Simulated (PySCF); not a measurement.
Computed with PBE-D3(BJ)/def2-TZVP // PBE-D3(BJ)/def2-SVP in PySCF 2.14.0. Isolated molecules, 0 K electronic values unless said otherwise. One relaxed conformer stands for a flexible species; it need not be the lowest. 

Reference species: [Zn(N(CH3)2)2] (neutral, multiplicity 1).

| Quantity | Result |
|---|---|
| HOMO | -4.52 eV |
| coordination number | 2 |
| LUMO | -1.12 eV |
| charge on the central atom (Mulliken) | 0.05 e |

Changed species: [Zn(SH)2] (2 of 2 N(CH3)2 replaced by SH; the reference has 0 of 2 N(CH3)2 replaced by SH).

Predict the effect on the HOMO, coordination number, LUMO and charge on the central atom (Mulliken).

the HOMO falls by 1.79 eV, to -6.31 eV; the coordination number is nearly the same; the LUMO falls by 0.78 eV, to -1.90 eV; the charge on the central atom (Mulliken) goes up by 0.27 e, to 0.32 e.
